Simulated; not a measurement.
Reactions of CH₇BFNSi (`C[SiH](F)BN`).

Calculated with an electronic-structure code (gas phase, PBE0-D4/def2-TZVP geometries, no zero-point term in ΔE). CCSD(T)/CBS is the MP2 limit (def2-TZVPP, def2-QZVPP) plus CCSD(T) − MP2 in def2-TZVPP, frozen cores. This one scheme is used for every species. DFT in def2-TZVPP. For Se outer-core shells are correlated without core-valence functions, which leaves a few kJ/mol of doubt a bond. Scalar relativity is left out up to krypton. Each species was taken in one conformer, which may not be the lowest.

```csv
reaction,CCSD(T)/CBS(def2) (kcal/mol)
`C[SiH](F)BN` → `CBN` + `F[SiH]`,45.4
`C[SiH](F)BN` + HCl → `NBCl` + `C[SiH2]F`,-25.7
`C[SiH](F)BN` + `N[SiH](Cl)Cl` → `C[SiH](F)N[SiH](Cl)Cl` + `BN`,-24.0
`C[SiH](F)BN` + H₂S → `C[SiH](F)BS` + NH₃,?
`C[SiH](F)BN` → `BN` + `C[Si]F`,?
`C[SiH](F)BN` → `NC[SiH2]BF`,?
`C[SiH](F)BN` → `B[Si](C)(N)F`,19.9
`C[SiH](F)BN` + CH₄ → `CB[SiH](C)F` + NH₃,36.3
`C[SiH](F)BN` + `[SiH3][SeH]` → `NB[Se][SiH3]` + `C[SiH2]F`,-19.2
`C[SiH](F)BN` + H₂S → `NBS` + `C[SiH2]F`,-20.0
```

(1) Fill in the missing values. (Estimate.)

Largest T1 diagnostic: 0.015, for `F[SiH]`.

Results:

(1) The calculation gave: `C[SiH](F)BN` + H₂S → `C[SiH](F)BS` + NH₃: +10.3 kcal/mol; `C[SiH](F)BN` → `BN` + `C[Si]F`: +42.2 kcal/mol; `C[SiH](F)BN` → `NC[SiH2]BF`: +59.5 kcal/mol.

Wall-clock times of runs on species here (2 to 13 atoms): PBE0-D4/def2-TZVPP single point (20 runs), 0.2 to 8 s each on 2 to 4 threads, plus one NVIDIA H100 GPU for one of the runs; PBE0-D4/def2-TZVP vibrational analysis (15 runs), 1.5 s to 2.2 min each on 2 to 4 threads. They ran on various AMD EPYC, Arm Neoverse and Intel Xeon processors (where recorded). Some hosts and some GPUs were shared, and the program was a development build.
